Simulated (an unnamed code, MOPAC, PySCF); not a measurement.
Intermolecular potential of BeF2 ··· C2H4 (SMILES [F][Be][F] and C=C). Monomers: optimised at B3LYP-D3(BJ) (def2-TZVP), held rigid. Orientation: lowest of the rigid-body minima from ten starts at GFN2-xTB. R is the distance of the centres of mass, along which the second monomer moves.

RKS-BP86/6-31G* = restricted BP86/6-31G*, spherical d, no counterpoise correction (PySCF); PM6, restricted, heats of formation (MOPAC); RKS-B3LYP/6-31G* = restricted B3LYP/6-31G*, spherical d, no counterpoise correction (PySCF); CCSD(T)/aug-cc-pVDZ = CCSD(T) on RHF/aug-cc-pVDZ, frozen core, counterpoise-corrected in the unnamed code.

Interaction energies in kJ/mol; the last columns give the difference from CCSD(T):

```
R / Å  RKS-BP86/6-31G*     PM6  RKS-B3LYP/6-31G*  CCSD(T)/aug-cc-pVDZ  RKS-BP86/6-31G* − CCSD(T)/aug-cc-pVDZ  PM6 − CCSD(T)/aug-cc-pVDZ  RKS-B3LYP/6-31G* − CCSD(T)/aug-cc-pVDZ
-----  ---------------  ------  ----------------  -------------------  -------------------------------------  -------------------------  --------------------------------------
2.21             10.18   -4.05              9.61                20.49                                 -10.31                     -24.54                                  -10.87
2.44             -7.21  -16.85             -9.16                -1.50                                  -5.72                     -15.35                                   -7.66
2.64            -12.55  -18.18            -15.12                -9.23                                  -3.32                      -8.95                                   -5.89
2.81            -13.49  -16.03            -16.34               -11.50                                  -1.99                      -4.53                                   -4.84
3.01            -12.62  -12.17            -15.56               -11.64                                  -0.98                      -0.53                                   -3.92
3.31            -10.08   -6.80            -12.82                -9.83                                  -0.25                       3.03                                   -3.00
3.61             -7.66   -3.40             -9.98                -7.55                                  -0.11                       4.15                                   -2.43
4.13             -4.64   -1.05             -6.08                -4.41                                  -0.22                       3.36                                   -1.66
4.86             -1.98   -0.35             -2.46                -2.04                                   0.06                       1.69                                   -0.43
5.80             -0.56   -0.14             -0.63                -0.83                                   0.27                       0.69                                    0.20
7.13             -0.18   -0.05             -0.19                -0.29                                   0.11                       0.24                                    0.10
```

RKS-BP86/6-31G* is furthest from CCSD(T)/aug-cc-pVDZ at 2.21 (-10.31 kJ/mol, below); its mean absolute difference over the points is 2.12 kJ/mol.

PM6 is furthest from CCSD(T)/aug-cc-pVDZ at 2.21 (-24.54 kJ/mol, below); its mean absolute difference over the points is 6.09 kJ/mol.

RKS-B3LYP/6-31G* is furthest from CCSD(T)/aug-cc-pVDZ at 2.21 (-10.87 kJ/mol, below); its mean absolute difference over the points is 3.73 kJ/mol.
